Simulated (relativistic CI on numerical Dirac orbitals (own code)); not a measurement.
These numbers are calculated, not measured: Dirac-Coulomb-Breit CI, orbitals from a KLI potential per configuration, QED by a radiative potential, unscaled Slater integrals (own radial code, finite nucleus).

Configuration list (outside the closed core 1s2): 2s²2p², 2s2p³, 2p⁴, 2s²2p3s, 2s²2p3p, 2s²2p3d, 2p³3s, 2p³3p, 2s2p²3s, 2p³3d, 2s²2p4s, 2s2p²3p, 2s²2p4p, 2s²3s², 2s²2p4d, 2s2p²3d, 2s²2p4f, 2s²3s3p, 2s²3s3d, 2s²2p5s, 2s²3p², 2s²2p5p, 2s²2p5d, 2s²2p5f, 2s²2p5g, 2s²3p3d, 2s²3d², 2s2p3s², 2s2p²4s, 2s2p²4p, 2s2p3s3p, 2s2p²4d, 2s2p²4f, 2s2p3s3d, 2s2p3p², 2s2p3p3d. Levels of other configurations are missing.

At this charge energies of transitions that change n are usually good to better than 1 %, and those within a shell (Δn = 0) to a few per cent.

Outline of the computed level scheme of Rg CVI. Lowest level of each configuration: 2s²2p² ³P0 at 0.0 eV; 2s2p³ ³P°2 at 11233.2 eV; 2p⁴ ³P2 at 22712.7 eV; 2s²2p3s ³P°0 at 29684.8 eV; 2s²2p3p ³D1 at 29829.5 eV; 2s2p²3s ⁵P1 at 30217.7 eV; 2s2p²3p ³P°1 at 30386.5 eV; 2s²2p3d ³F°2 at 33135.5 eV; 2s2p²3d ³D1 at 33675.1 eV.

Some strong electric-dipole decays among the lowest 39 levels: 2s²2p3d ³D°1 → 2s²2p² ³P0 (1.2e+16 s⁻¹); 2s2p²3d ³D3 → 2s2p³ ³P°2 (8.2e+15 s⁻¹); 2s²2p3d ³F°3 → 2s²2p² ¹D2 (8.2e+15 s⁻¹); 2s²2p3d ³P°2 → 2s²2p² ³P1 (7.4e+15 s⁻¹); 2s2p²3d ³D2 → 2s2p³ ¹P°1 (7.4e+15 s⁻¹); 2s2p²3p ³P°1 → 2s²2p² ³P0 (3.8e+15 s⁻¹); 2s²2p3s ³P°0 → 2s²2p² ³P1 (2.2e+15 s⁻¹); 2s2p²3s ³P0 → 2s2p³ ¹P°1 (2.1e+15 s⁻¹).

LS names give the leading component of a level, which can be under half, so a name can repeat, a term be missing and a line seem to break the LS rules.

Cost: the run behind this took 3.1 s of wall time on one thread (processor not recorded).
